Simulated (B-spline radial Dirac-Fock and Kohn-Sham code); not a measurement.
**3p3/2 emission of Es⁷⁺**

System: einsteinium as Es⁷⁺, configuration [Rn] 5f6.

These are calculated numbers from a radial atomic solver; the model is independent-particle radiative and Coulomb Auger rates from relativistic LDA hole-state orbitals, with Dirac-Fock energies.

```
 line  multipole  energy (eV)  rate (s⁻¹)  share (%)
M3-M4         E1        650.5    2.85e+11     0.0853
M3-M5         E1        898.8    7.29e+12       2.18
M3-N1         E1       3381.4    5.26e+13       15.7
M3-N2         E2       3576.6    1.95e+11     0.0585
M3-N3         E2       3930.4    1.67e+11     0.0500
M3-N4         E1       4237.3    2.41e+13       7.22
M3-N5         E1       4300.5    1.77e+14       53.0
M3-N6         E2       4706.4    5.13e+11      0.154
M3-N7         E2       4723.3    3.06e+12      0.915
M3-O1         E1       4833.8    1.41e+13       4.22
M3-O4         E1       5130.9    5.93e+12       1.77
M3-O5         E1       5144.8    4.50e+13       13.5
M3-P1         E1       5228.2    3.39e+12       1.02
M3-O7         E2       5281.3    1.47e+11     0.0441
```

The listed lines hold 100.0 % of the radiative rate. The radiative width is 0.220 eV in the length form and 0.219 eV in the velocity form; the two differ because the transition energies are not eigenvalue differences of the potential that gave the orbitals.
